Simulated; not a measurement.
Fm, configuration [Rn] 5f12 7s2. All-electron calculation, Dirac Kohn-Sham, PBE, spin-unpolarised, spherical densities, finite nucleus; open shells fill j = l - 1/2 first; Fermi nuclear charge, rms radius 5.89 fm (estimated from 0.836 A^(1/3) + 0.57 fm). Program: a radial shooting solver on a logarithmic mesh with Libxc functionals.

Normalised radial functions P(r) = r R(r) (large component), r in bohr:

| r | 6p3/2 | 5f5/2 |
|---|---|---|
| 0.001814 | 0.0046 | 0.0000 |
| 0.002932 | 0.0107 | 0.0000 |
| 0.004776 | 0.0241 | 0.0000 |
| 0.007718 | 0.0504 | 0.0001 |
| 0.01257 | 0.0959 | 0.0006 |
| 0.02032 | 0.1497 | 0.0031 |
| 0.03284 | 0.1581 | 0.0144 |
| 0.05349 | 0.0224 | 0.0597 |
| 0.08645 | -0.2005 | 0.1925 |
| 0.1397 | -0.1001 | 0.4321 |
| 0.2276 | 0.3021 | 0.5223 |
| 0.3678 | -0.0554 | -0.0022 |
| 0.5992 | -0.4273 | -0.8389 |
| 0.9683 | 0.4474 | -0.9843 |
| 1.565 | 0.8888 | -0.5692 |
| 2.549 | 0.4310 | -0.2050 |
| 4.12 | 0.0766 | -0.0510 |
| 6.658 | 0.0036 | -0.0072 |
| 10.85 | 0.0000 | -0.0004 |

6p3/2: eigenvalue -21.696 eV, 4 radial nodes at r = 0.0561, 0.157, 0.355, 0.789 bohr, <r> = 1.70 bohr, 90 % of the charge inside 2.49 bohr. 5f5/2: eigenvalue -5.860 eV, 1 radial node at r = 0.367 bohr, <r> = 1.10 bohr, 90 % of the charge inside 1.79 bohr.

Cost: the calculation behind this took 0.23 s on one thread (processor not recorded).
